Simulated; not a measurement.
All-electron atom: Ac2+ in [Rn] 7s1 (the NIST ground configuration).

Calculated with a radial shooting solver on a logarithmic mesh with Libxc functionals: scalar-relativistic Kohn-Sham, SOGGA, spin-polarised, spherical densities, finite nucleus; open shells are filled with parallel spins first; Fermi nuclear charge, rms radius 5.6697 fm.

Energy parts (eV):
part                       energy
total                  -698890.21
kinetic                 810331.64
electron-nucleus      -1758238.22
Hartree                 260912.20
exchange-correlation    -11895.84

Orbitals (lengths in bohr, moments of r in powers of bohr):
\begin{tabular}{lrrrr}
orbital & occ. & eigenvalue (eV) & <r> & <r^4> \\ \hline
1s up & 1 & -106968.5 & 0.01434 & 2.336e-07 \\
1s down & 1 & -106968.5 & 0.01434 & 2.336e-07 \\
2s up & 1 & -19761.61 & 0.06023 & 0.00003250 \\
2s down & 1 & -19761.60 & 0.06023 & 0.00003250 \\
2p up & 3 & -16610.20 & 0.05563 & 0.00002865 \\
2p down & 3 & -16610.20 & 0.05563 & 0.00002865 \\
3s up & 1 & -4938.642 & 0.1553 & 0.001151 \\
3s down & 1 & -4938.636 & 0.1553 & 0.001151 \\
3p up & 3 & -4055.572 & 0.1588 & 0.001340 \\
3p down & 3 & -4055.566 & 0.1588 & 0.001340 \\
3d up & 5 & -3247.066 & 0.1442 & 0.001032 \\
3d down & 5 & -3247.060 & 0.1442 & 0.001032 \\
4s up & 1 & -1237.309 & 0.3379 & 0.02376 \\
4s down & 1 & -1237.301 & 0.3379 & 0.02376 \\
4p up & 3 & -948.2858 & 0.3626 & 0.03256 \\
4p down & 3 & -948.2764 & 0.3626 & 0.03256 \\
4d up & 5 & -643.2249 & 0.3774 & 0.04160 \\
4d down & 5 & -643.2145 & 0.3774 & 0.04160 \\
4f up & 7 & -314.9388 & 0.3787 & 0.05186 \\
4f down & 7 & -314.9280 & 0.3787 & 0.05186 \\
5s up & 1 & -276.5152 & 0.7142 & 0.4575 \\
5s down & 1 & -276.4962 & 0.7142 & 0.4574 \\
5p up & 3 & -189.1855 & 0.8046 & 0.7584 \\
5p down & 3 & -189.1611 & 0.8046 & 0.7582 \\
5d up & 5 & -94.2038 & 0.9606 & 1.685 \\
5d down & 5 & -94.1649 & 0.9605 & 1.683 \\
6s up & 1 & -54.5327 & 1.594 & 11.51 \\
6s down & 1 & -54.4460 & 1.591 & 11.38 \\
6p up & 3 & -33.8740 & 1.947 & 26.61 \\
6p down & 3 & -33.6775 & 1.934 & 25.67 \\
7s up & 1 & -14.9445 & 3.682 & 318.3 \\
7s down & 0 & -13.9589 & 3.637 & 303.5 \\
\end{tabular}

The highest occupied level is 7s up at -14.944 eV. The density falls to 0.001 e/bohr^3 at r = 4.52 bohr. For comparison, the ionisation energy in NIST's Atomic Spectra Database is 17.44 eV (semi-empirical). In exact Kohn-Sham theory the highest level is minus the ionisation energy, but local and semilocal functionals leave it too shallow, through self-interaction and a potential that decays too fast; potentials with the right tail come closer. Summed over all electrons, <r^2> = 67.68 bohr^2, which gives a Langevin (diamagnetic) susceptibility term of -53.6 x 10^-6 cm^3/mol.

Beside tabulated values, note that scalar-relativistic runs lack spin-orbit coupling.

Cost: the run behind this needed 2.1 s (wall time) on one thread (processor not recorded).
